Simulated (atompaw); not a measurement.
Plane-wave convergence, PAW (atompaw) potential for Zr (Z = 40)

```json
{
 "Element": "zirconium (Zr)",
 "Generator": "atompaw 4.2.0.5",
 "Type": "PAW",
 "Functional": "PBE",
 "Relativity": "scalar-relativistic",
 "Frozen core": "[Ar] 3d10",
 "Valence charge": "12",
 "Reference configuration": "4s2 4p6 4d2 5s1.5 5p0.5",
 "Partial waves": "4s (bound): rc 1.50 bohr; 5s (bound): rc 2.20 bohr; 4p (bound): rc 2.00 bohr; 5p (bound): rc 2.20 bohr; 4d (bound): rc 2.20 bohr; 4d channel at 2.65 Ry: rc 2.20 bohr",
 "Local potential": "ultrasoft scheme with l = 3 at 1 Ry, radius 1.62 bohr",
 "Core correction": "smooth core density matched at 2.20 bohr",
 "Augmentation charge": "besselshape compensation charge, radius 1.90 bohr; PAW radius 2.20 bohr; waves and projectors: custom polynom2 7 10 vanderbiltortho"
}
```

The pseudo-atom Hamiltonian at the reference potential is diagonalised in spherical Bessel functions j_l(qr) that vanish at 20 bohr, with q² up to the cutoff. All-electron valence levels (Ry): 4s -4.0526, 5s -0.3539, 4p -2.4323, 5p -0.1302, 4d -0.3044.

How do the lowest levels (Ry) of each channel move with the cutoff, and are there ghosts?

| cutoff (Ry) | s #1 | s #2 | s #3 | p #1 | p #2 | p #3 | d #1 | f #1 | f #2 | Σ f·Δε (mRy) |
| --- | --- | --- | --- | --- | --- | --- | --- | --- | --- | --- |
| 8 | -3.9940 | -0.3529 | -0.0155 | -1.7297 | -0.1225 | 0.0297 | -0.1864 | 0.0867 | 0.2006 | 4574.1 |
| 10 | -4.0390 | -0.3533 | -0.0156 | -2.1850 | -0.1291 | 0.0283 | -0.2570 | 0.0867 | 0.2005 | 1607.3 |
| 12 | -4.0502 | -0.3534 | -0.0156 | -2.3578 | -0.1300 | 0.0281 | -0.2914 | 0.0867 | 0.2005 | 478.7 |
| 15 | -4.0520 | -0.3535 | -0.0156 | -2.4228 | -0.1300 | 0.0281 | -0.3020 | 0.0867 | 0.2005 | 63.7 |
| 18 | -4.0521 | -0.3538 | -0.0156 | -2.4304 | -0.1301 | 0.0281 | -0.3042 | 0.0867 | 0.2005 | 12.9 |
| 21 | -4.0522 | -0.3538 | -0.0157 | -2.4320 | -0.1302 | 0.0281 | -0.3043 | 0.0867 | 0.2004 | 2.8 |
| 25 | -4.0524 | -0.3539 | -0.0157 | -2.4323 | -0.1302 | 0.0281 | -0.3043 | 0.0867 | 0.2004 | 0.8 |
| 30 | -4.0525 | -0.3539 | -0.0157 | -2.4323 | -0.1302 | 0.0281 | -0.3043 | 0.0867 | 0.2004 | 0.5 |
| 35 | -4.0525 | -0.3539 | -0.0157 | -2.4323 | -0.1302 | 0.0281 | -0.3043 | 0.0867 | 0.2004 | 0.5 |
| 400 | -4.0526 | -0.3539 | -0.0157 | -2.4323 | -0.1302 | 0.0281 | -0.3044 | 0.0867 | 0.2004 | 0.0 |

Result: no extra level below or beside the all-electron valence levels (s, p, d, f tested); 10 mRy is reached at 21 Ry and 1 mRy at 25 Ry.

Time and hardware: the atompaw run behind this needed 14 s (wall time) on one thread (processor not recorded).
